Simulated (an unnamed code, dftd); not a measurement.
System: C3H3NS, charge 0, singlet. C3H3NS (SMILES c1ncsc1).
B3LYP-D3(BJ)/def2-TZVP minimum from the unnamed code:
```
C
C 1 1.3624
N 1 1.3709 2 115.63
C 3 1.2979 1 110.69 2 0.00
H 2 1.0768 1 128.62 3 -180.00
H 1 1.0800 2 124.99 5 0.00
H 4 1.0800 3 124.16 1 -180.00
S 2 1.7176 5 121.67 1 180.00
```

Wanted: enthalpy of formation at 298 K (by atomisation, with harmonic B3LYP-D3(BJ) thermal terms and the atoms' measured values of the G2/97 table; no spin-orbit terms), in kcal/mol. Radicals and triplets start from unrestricted determinants; spin-orbit coupling is neglected. Cores are frozen in correlated methods. Rows without X2C or -DK are non-relativistic. CBS(X,Y): correlation extrapolated as X^-3, Hartree-Fock from the larger set. A bracket is a step between two methods taken in the basis named. The functionals are non-relativistic, so their misses hold any scalar relativity. Double hybrids freeze cores in their MP2 part. 'core' is core correlation in cc-pwCVTZ (1s frozen past Ne), 'X2C' scalar relativity in cc-pVTZ-DK, both at CCSD(T). For partners of very few electrons the exact lower level stands in for a higher one. The restricted determinant of C3H3NS (c1cscn1, singlet) is unstable towards broken spin symmetry in at least one set run.

```json
[
 {"level": "HF/cc-pV(T+d)Z", "program": "unnamed code", "enthalpy of formation at 298 K (kcal/mol)": "309.0", "difference against the last row": "274.8"},
 {"level": "PBE/def2-TZVPD", "program": "unnamed code", "enthalpy of formation at 298 K (kcal/mol)": "-3.0", "difference against the last row": "-37.2"},
 {"level": "CAM-B3LYP-D3(BJ)/def2-TZVPD", "program": "unnamed code + dftd3", "enthalpy of formation at 298 K (kcal/mol)": "35.3", "difference against the last row": "1.1"},
 {"level": "wB97X-V/def2-TZVPD", "program": "unnamed code", "enthalpy of formation at 298 K (kcal/mol)": "33.1", "difference against the last row": "-1.1"},
 {"level": "B2PLYP-D3(BJ)/def2-TZVPD", "program": "unnamed code + dftd3", "enthalpy of formation at 298 K (kcal/mol)": "39.6", "difference against the last row": "5.4"},
 {"level": "B2GP-PLYP-D4/def2-TZVPD", "program": "unnamed code + dftd4", "enthalpy of formation at 298 K (kcal/mol)": "44.6", "difference against the last row": "10.4"},
 {"level": "MP2/cc-pV(D+d)Z", "program": "unnamed code", "enthalpy of formation at 298 K (kcal/mol)": "84.6", "difference against the last row": "50.4"},
 {"level": "CCSD/cc-pV(D+d)Z", "program": "unnamed code", "enthalpy of formation at 298 K (kcal/mol)": "130.0", "difference against the last row": "95.8"},
 {"level": "CCSD(T)/cc-pV(D+d)Z", "program": "unnamed code", "enthalpy of formation at 298 K (kcal/mol)": "112.7", "difference against the last row": "78.5"},
 {"level": "CCSD(T)/cc-pV(Q+d)Z", "program": "unnamed code", "enthalpy of formation at 298 K (kcal/mol)": "49.4", "difference against the last row": "15.2"},
 {"level": "CCSD(T)/CBS(cc-pV(T+d)Z,cc-pV(Q+d)Z)", "program": "unnamed code", "enthalpy of formation at 298 K (kcal/mol)": "38.6", "difference against the last row": "4.4"},
 {"level": "CCSDT(Q)/cc-pV(D+d)Z", "program": "unnamed code", "enthalpy of formation at 298 K (kcal/mol)": "111.7", "difference against the last row": "77.5"},
 {"level": "CCSD(T)/CBS(cc-pV(T+d)Z,cc-pV(Q+d)Z) + [CCSDT(Q) - CCSD(T)]/cc-pV(D+d)Z + core + X2C", "program": "unnamed code", "enthalpy of formation at 298 K (kcal/mol)": "34.2", "difference against the last row": "0.0"}
]
```
